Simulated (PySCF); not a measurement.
A series of related molecules.

All values: wB97X-D/def2-SVPD (PySCF) at GFN2-xTB geometries, gas phase, one conformer each. Core orbitals are frozen in the response; Δα² is half the sum of the squared differences of the principal polarisabilities.

(1) Rank by HOMO–LUMO gap, lowest first.
A. `C=C[Si]1(O)SC=CS1`
B. `O=C(O)[Si]1(O)SC=CS1`
C. `O[Si]1(S)SC=CS1`
D. `O[Si]1(S[SiH3])SC=CS1`

(2) Rank by HOMO energy, highest first.
A. `C=C[Si]1(O)SC=CS1`
B. `O=CO[Si]1(O)SC=CS1`
C. `O=C(O)[Si]1(O)SC=CS1`
D. `S([Si]1(O)SC=CS1)[SiH3]`

## Answers

(1) B (8.48 eV), A (8.81 eV), D (9.13 eV), C (9.31 eV).

(2) A (-7.94 eV), D (-8.06 eV), C (-8.19 eV), B (-8.32 eV).

All values together:

```csv
SMILES,change,formula,μ (D),HOMO (eV),LUMO (eV),α (Å³),Δα (Å³),electrons,α per electron (Å³)
O[SiH]1SC=CS1,parent,C2H4OS2Si,1.32,-8.11,1.27,12.84,4.54,70,0.183
O=C(O)[Si]1(O)SC=CS1,H on Si replaced by COOH,C3H4O3S2Si,1.56,-8.19,0.30,15.51,4.66,92,0.169
O[Si]1(C[SiH3])SC=CS1,H on Si replaced by CH2SiH3,C3H8OS2Si2,0.62,-7.94,1.35,18.59,6.43,94,0.198
O[Si]1(S[SiH3])SC=CS1,H on Si replaced by SSiH3,C2H6OS3Si2,1.30,-8.06,1.07,19.56,3.15,102,0.192
C=C[Si]1(O)SC=CS1,H on Si replaced by vinyl,C4H6OS2Si,0.28,-7.94,0.87,16.50,6.37,84,0.196
O[Si]1(S)SC=CS1,H on Si replaced by SH,C2H4OS3Si,0.54,-8.13,1.18,15.89,5.11,86,0.185
O=CO[Si]1(O)SC=CS1,H on Si replaced by OCHO,C3H4O3S2Si,1.89,-8.32,0.96,14.99,5.13,92,0.163
```

Conformers: `[OH:1][SiH:2]1[S:3][CH:4]=[CH:5][S:6]1` with H–O1–Si2–S3 57°; `[O:1]=[C:2]([OH:3])[Si:4]1([OH:5])[S:6][CH:7]=[CH:8][S:9]1` with O1–C2–O3–H 0°, O1–C2–Si4–O5 1°, C2–Si4–O5–H -1°; `[OH:1][Si:2]1([CH2:3][SiH3:4])[S:5][CH:6]=[CH:7][S:8]1` with H–O1–Si2–C3 -178°, O1–Si2–C3–Si4 -55°; `[OH:1][Si:2]1([S:3][SiH3:4])[S:5][CH:6]=[CH:7][S:8]1` with H–O1–Si2–S3 -8°, O1–Si2–S3–Si4 -178°; `[CH2:1]=[CH:2][Si:3]1([OH:4])[S:5][CH:6]=[CH:7][S:8]1` with C1–C2–Si3–O4 0°, C2–Si3–O4–H 180°; `[OH:1][Si:2]1([SH:3])[S:4][CH:5]=[CH:6][S:7]1` with H–O1–Si2–S3 -20°, O1–Si2–S3–H 178°; `[O:1]=[CH:2][O:3][Si:4]1([OH:5])[S:6][CH:7]=[CH:8][S:9]1` with O1–C2–O3–Si4 0°, C2–O3–Si4–O5 0°, O3–Si4–O5–H 0°.

Problem. Give the shifts from the parent, `O[SiH]1SC=CS1`.

Solution. 
```tsv
SMILES	change in μ (D)	change in HOMO (eV)	change in LUMO (eV)	change in mean α (Å³)
O=C(O)[Si]1(O)SC=CS1	+0.24	-0.08	-0.97	+2.67
O[Si]1(C[SiH3])SC=CS1	-0.70	+0.17	+0.08	+5.75
O[Si]1(S[SiH3])SC=CS1	-0.02	+0.05	-0.20	+6.72
C=C[Si]1(O)SC=CS1	-1.04	+0.17	-0.40	+3.66
O[Si]1(S)SC=CS1	-0.78	-0.02	-0.09	+3.05
O=CO[Si]1(O)SC=CS1	+0.57	-0.21	-0.31	+2.15
```

Problem. How closely does the mean polarisability follow the number of electrons in this set?

Solution. The correlation coefficient is 0.84; α per electron runs from 0.163 to 0.198 Å³.

Cost: 7 timed runs behind this (TDDFT wB97X-D/def2-SVPD; inputs of 10 to 16 atoms) took 50 s to 2.4 min of wall time each (median 1.9 min), on one thread of Arm Neoverse N1. The hosts were shared with other jobs, which can slow a run.
